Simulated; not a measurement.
Family: larger H-ended Ge nanodots. All species are isolated molecules in the gas phase. Each species was relaxed from one start; no search for lower structures was made at this level.

Computed with PBE-D3(BJ)/def2-SVP. All candidates: neutral, multiplicity 1.

* **dipole moment**: 0.00 D
* **HOMO–LUMO gap**: 5.12 eV
* **vertical ionisation energy (Delta-SCF)**: 8.29 eV

Task: Identify which member has these values.
(A) Ge26H32 nanodot
(B) Ge29H36 nanodot
(C) Ge35H36 nanodot
(D) Ge10H16 nanodot

Result: D, Ge10H16 nanodot. The others give Ge26H32 nanodot: 0.00 D, 3.93 eV, 7.18 eV; Ge29H36 nanodot: 0.00 D, 3.89 eV, 7.21 eV; Ge35H36 nanodot: 0.00 D, 3.72 eV, 7.00 eV
